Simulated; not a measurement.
Reactions of C2H7BFGa (`B[CH2][Ga]([CH3])[F]`).

Computed with an electronic-structure code on PBE0-D4/def2-TZVP structures; ΔE is electronic, products minus reactants. CBS: MP2 limit from def2 TZ/QZ plus the TZ coupled-cluster correction, frozen cores. This one scheme is used for every species. For Ga outer-core shells are correlated without core-valence functions, which leaves a few kJ/mol of doubt a bond. Scalar relativity is left out up to krypton. One conformer a species, not always the lowest.

```tsv
reaction	CCSD(T)/CBS(def2) (kJ/mol)
`B[CH2][Ga]([CH3])[F]` + `F[SiH2]Cl` → `[CH3][GaH][F]` + `BC[SiH](F)Cl`	7
`B[CH2][Ga]([CH3])[F]` + `CBO` → `BCB(C)O` + `[CH3][GaH][F]`	16
`B[CH2][Ga]([CH3])[F]` + `FC[SiH2]S` → `[CH3][Ga]([F])[SH]` + `BC[SiH2]CF`	?
`B[CH2][Ga]([CH3])[F]` + `BNC` → `BCN(B)C` + `[CH3][GaH][F]`	107
```

Task: Fill in the missing values. (An estimate is asked.)

Result: Computed: `B[CH2][Ga]([CH3])[F]` + `FC[SiH2]S` → `[CH3][Ga]([F])[SH]` + `BC[SiH2]CF`: -22.4 kJ/mol.

Largest T1 diagnostic: 0.013, for `[CH3][GaH][F]`.

Wall times of runs on species here (5 to 14 atoms): PBE0-D4/def2-TZVP relaxation (11 runs), 4.7 s to 1.8 min each; PBE0-D4/def2-TZVP vibrational analysis (9 runs), 21 s to 2.8 min each. They ran on 2 to 4 threads of various AMD EPYC and Arm Neoverse processors (where recorded). Some hosts were shared, and the program was a development build.
